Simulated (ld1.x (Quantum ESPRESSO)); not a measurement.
**Br (Z = 35): TM semilocal pseudisation with PW91, scalar-relativistic reference atom.**

```
Element                 : Br
Generator               : ld1.x (Quantum ESPRESSO) 7.5
Type                    : norm-conserving Troullier–Martins (semilocal form)
Functional              : PW91
Relativity              : scalar-relativistic
Frozen core             : [Ne] 3s2
Valence charge          : 23
Reference configuration : 3p6 3d10 4s2 4p5
Partial waves           : 4s (bound): rc 1.25 bohr; 3d (bound): rc 0.55 bohr; 4f channel at -0.05 Ry: rc 1.00 bohr; 3p (bound): rc 0.80 bohr
Local potential         : the p channel
Core correction         : none
```

Occupied shells without a wave of their own: 4p. They enter only through the test configuration that unscreens the potential.

All-electron outer shells of the reference configuration (PW91, scalar-relativistic, ld1.x):

```json
{"shell": "2p", "level (eV)": "-1529.14", "outermost node (bohr)": "–", "outermost maximum (bohr)": "0.13"}
{"shell": "3s", "level (eV)": "-238.08", "outermost node (bohr)": "0.23", "outermost maximum (bohr)": "0.48"}
{"shell": "3p", "level (eV)": "-173.56", "outermost node (bohr)": "0.21", "outermost maximum (bohr)": "0.48"}
{"shell": "3d", "level (eV)": "-66.82", "outermost node (bohr)": "–", "outermost maximum (bohr)": "0.43"}
{"shell": "4s", "level (eV)": "-20.21", "outermost node (bohr)": "0.67", "outermost maximum (bohr)": "1.41"}
{"shell": "4p", "level (eV)": "-7.91", "outermost node (bohr)": "0.70", "outermost maximum (bohr)": "1.66"}
```

Problem. Does the generator finish with these settings?

Solution. Yes, a potential is produced.

Problem. Tests: 3p6 3d10 4s2 4p4; 3p6 3d10 4s2 4p3; 3p6 3d10 4s2 4p2; 3p5 3d10 4s2 4p5; 3p6 3d10 4s2 4p1; 3p6 3d9 4s2 4p6; 3p6 3d10 4s1 4p5. Which has the largest error in its energy relative to the reference configuration, and how large is it?

Solution. 3p6 3d10 4s2 4p1, with -1367 meV (all-electron minus pseudo) on +115.66 eV.

A Bessel basis up to 400 Ry misses an occupied level by 0.07 Ry, so cutoffs and ghosts were not judged.

Cost: the run behind this took 4.1 s (wall time) on one thread (processor not recorded).
